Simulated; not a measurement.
Consider the redistribution: `O=C[SiH2][SiH](O)Cl` + `O[SiH](O)N[SiH2]F` → `O=C[SiH2][SiH2]F` + `O[SiH](O)N[SiH](O)Cl`.

Computed with an electronic-structure code on PBE0-D4/def2-TZVP structures; ΔE is electronic, products minus reactants. CCSD(T)/CBS is the MP2 limit (def2-TZVPP, def2-QZVPP) plus CCSD(T) − MP2 in def2-TZVPP, frozen cores. One conformer a species, not always the lowest.

```csv
species,CCSD(T)/CBS(def2) energy (Eh)
`O=C[SiH2][SiH](O)Cl`,-1229.41327
`O[SiH](O)N[SiH2]F`,-886.85491
`O=C[SiH2][SiH2]F`,-794.20499
`O[SiH](O)N[SiH](O)Cl`,-1322.06544
```

Problem. Work out ΔE.

Solution. ΔE = (-794.20499) + (-1322.06544) − (-1229.41327) − (-886.85491) = -0.00225 Eh = -1.4 kcal/mol.

Largest T1 diagnostic among the species: 0.015.

From PBE to PBE0 (25 % exact exchange), in def2-TZVPP and without D4, ΔE moves by −0.8 kcal/mol.

Wall time of a run on species here: PBE0-D4/def2-TZVP vibrational analysis, 3.5 min. It ran on 4 threads of Arm Neoverse V2. Shared host; development build.
